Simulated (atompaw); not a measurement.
Plane-wave convergence, PAW (atompaw) potential for promethium

- Element: Pm (Z = 61)
- Generator: atompaw 4.2.0.5
- Type: PAW
- Functional: PBE
- Relativity: scalar-relativistic
- Frozen core: [Kr] 4d10 4f4
- Valence charge: 11
- Reference configuration: 5s2 5p6 5d1 6s2 6p0
- Partial waves: 5s (bound): rc 1.75 bohr; 6s (bound): rc 2.60 bohr; 5p (bound): rc 2.50 bohr; 6p (bound, empty): rc 2.80 bohr; 5d (bound): rc 2.80 bohr; 5d channel at 1.35 Ry: rc 2.80 bohr
- Local potential: bessel scheme, radius 2.05 bohr
- Core correction: smooth core density matched at 1.85 bohr
- Augmentation charge: besselshape compensation charge, radius 2.55 bohr; PAW radius 2.80 bohr; waves and projectors: custom polynom vanderbiltortho

The pseudo-atom Hamiltonian at the reference potential is diagonalised in spherical Bessel functions j_l(qr) that vanish at 20 bohr, with q² up to the cutoff. All-electron valence levels (Ry): 5s -3.3231, 6s -0.2890, 5p -1.8629, 6p -0.0984, 5d -0.2085.

Question: How do the lowest levels (Ry) of each channel move with the cutoff, and are there ghosts?

Answer:

```csv
cutoff (Ry),s #1,s #2,p #1,p #2,d #1,f #1,f #2,Σ f·Δε (mRy)
8,-3.3121,-0.2887,-1.8313,-0.0978,-0.2002,0.0935,0.2012,220.0
12,-3.3146,-0.2888,-1.8618,-0.0983,-0.2081,0.0935,0.2012,24.0
15,-3.3181,-0.2889,-1.8620,-0.0983,-0.2081,0.0935,0.2012,15.4
21,-3.3226,-0.2890,-1.8627,-0.0984,-0.2085,0.0935,0.2012,1.7
25,-3.3228,-0.2890,-1.8628,-0.0984,-0.2085,0.0935,0.2012,0.8
35,-3.3230,-0.2890,-1.8628,-0.0984,-0.2085,0.0935,0.2012,0.3
400,-3.3231,-0.2890,-1.8628,-0.0984,-0.2085,0.0935,0.2012,0.0
```

Result: no extra level below or beside the all-electron valence levels (s, p, d, f tested); 10 mRy is reached at 18 Ry and 1 mRy at 25 Ry.

Time and hardware: the atompaw run behind this took 9 s of wall time on one thread (processor not recorded).
